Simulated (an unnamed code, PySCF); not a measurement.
C4H3NO, SMILES N#CC1=CCO1. Atoms are numbered in the order given.

```xyz
9

N      0.0659     2.6657     0.0000
C      0.0017     1.5068     0.0000
C     -0.0976     0.0866     0.0000
C     -1.0673    -0.8526     0.0000
C      0.0526    -1.8634     0.0000
O      1.0060    -0.7455     0.0000
H     -2.1525    -0.8712     0.0000
H      0.1768    -2.4762     0.9066
H      0.1768    -2.4762    -0.9066
```
Charge 0, spin multiplicity 1.

Geometry: B3LYP-D3(BJ)/def2-SVP. The structure was generated by enumeration, and PubChem lists no compound with its InChIKey, so it may never have been made.

Two levels are set side by side: PBE-D3(BJ)/def2-SVP (unnamed code) and B3LYP-D3(BJ)/def2-SVP (unnamed code). Each level has its own optimised geometry; the coordinates shown are those of the second. Frequencies come from the Hessian of PySCF at each geometry. Differences are taken from unrounded values.

| quantity | B3LYP-D3(BJ) |
|---|---|
| mean bond length (Å) | 1.287 |
| bond N1–C2 (Å) | 1.161 |
| bond C2–C3 (Å) | 1.424 |
| bond C3–C4 (Å) | 1.350 |
| bond C3–O6 (Å) | 1.382 |
| bond C4–C5 (Å) | 1.509 |
| bond C5–O6 (Å) | 1.469 |
| bond C4–H7 (Å) | 1.085 |
| bond C5–H8 (Å) | 1.101 |
| bond C5–H9 (Å) | 1.101 |
| highest harmonic wavenumber (cm⁻¹) | 3294 |
| mean harmonic wavenumber (cm⁻¹) | 1286 |
| zero-point energy (kcal/mol) | 38.60 |

Question: What does PBE-D3(BJ) give, and how far is it from B3LYP-D3(BJ)? (An estimate is asked for; the answer gives what the named calculation found.)

Answer: 
| quantity | PBE-D3(BJ) | PBE-D3(BJ) minus B3LYP-D3(BJ) |
|---|---|---|
| mean bond length (Å) | 1.294 | 0.007 |
| bond N1–C2 (Å) | 1.174 | 0.014 |
| bond C2–C3 (Å) | 1.423 | -0.001 |
| bond C3–C4 (Å) | 1.363 | 0.013 |
| bond C3–O6 (Å) | 1.390 | 0.008 |
| bond C4–C5 (Å) | 1.506 | -0.002 |
| bond C5–O6 (Å) | 1.476 | 0.007 |
| bond C4–H7 (Å) | 1.093 | 0.008 |
| bond C5–H8 (Å) | 1.110 | 0.009 |
| bond C5–H9 (Å) | 1.110 | 0.009 |
| highest harmonic wavenumber (cm⁻¹) | 3231 | -63 |
| mean harmonic wavenumber (cm⁻¹) | 1247 | -38 |
| zero-point energy (kcal/mol) | 37.45 | -1.15 |

Exact exchange shortens and stiffens bonds; PBE has none. Differences between two approximate levels are no errors against the true value.
